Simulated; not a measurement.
Values are calculated unless marked as measured or tabulated.
Sg4+, 102 electrons, occupied as [Hg] 5f14 6p5 6d2 6f1 (not the ground configuration). Code: a radial shooting solver on a logarithmic mesh with Libxc functionals. Model: scalar-relativistic Kohn-Sham, PBE, spin-polarised, spherical densities, finite nucleus; open shells are filled with parallel spins first (spin-orbit coupling, left out, can overturn this in heavy ions); Fermi nuclear charge, rms radius 5.97 fm (estimated from 0.836 A^(1/3) + 0.57 fm).

Radial electron density D(r) = 4 pi r^2 rho(r):

```
   r/bohr * D(r) (the largest magnitude, 213, reaches the edge; | marks zero)
 0.001688 |                    *
 0.002324 |                           *
 0.003175 |                                 *
 0.004373 |                                       *
 0.006022 |                                         *
 0.008227 |                                       *
  0.01133 |                                    *
   0.0156 |                                   *
  0.02149 |                                           *
  0.02935 |                                                      *
  0.04042 |                                                     *
  0.05567 |                                            *
  0.07605 |                                                *
   0.1047 |                                                      *
   0.1442 |                                       *
   0.1986 |                                       *
   0.2714 |                                      *
   0.3737 |                  *
   0.5146 |               *
   0.7031 |            *
   0.9682 |      *
    1.333 |  *
    1.836 |*
    2.508 *
    3.454 *
    4.757 *
    6.499 *
     8.95 *
```

D(r) has 5 maxima, at r = 0.00617, 0.0342, 0.0982, 0.233, 0.540 bohr, and minima at 0.0136, 0.0603, 0.168, 0.456 bohr, inside which lie 1.80, 10.60, 30.23, 63.05 electrons.

Cost: the calculation behind this needed 0.33 s on one thread (processor not recorded).
